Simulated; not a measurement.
```xyz
9

C    -0.001    0.171   -1.393
O     0.508    0.619   -0.151
Si    0.155    0.022    1.306
Cl   -1.848    0.166    1.683
Cl    0.659   -1.955    1.424
H    -1.091    0.257   -1.422
H     0.427    0.800   -2.173
H     0.282   -0.869   -1.577
H     0.908    0.790    2.303
```

The species carries charge 0 and has multiplicity 1.

(1) List the ωB97M-V/def2-TZVPP orbital energies in eV. (An estimate is asked.)

Results:

(1) The calculation gave: Occupied: -2772.13, -2772.12, -1809.22, -526.75, -283.15, -262.54, -262.54, -200.00, -200.00, -199.89, -199.89, -199.89, -199.88, -150.04, -104.20, -104.18, -104.12, -31.88, -26.43, -25.76, -22.56, -18.09, -15.96, -15.90, -15.72, -13.90, -13.72, -12.66, -11.97, -11.83, -11.68, -11.67, -11.22. Lowest empty: 2.49, 2.78, 2.87, 3.13, 4.06, 4.54, 4.75, 5.01.

Wall times of runs on this molecule (9 atoms): B97M-V/def2-TZVPP single point, 10 s; wB97M-V/def2-TZVPP single point, 12 s. They ran on 4 threads of Arm Neoverse V1. The hosts were shared with other jobs. The program was a development build.
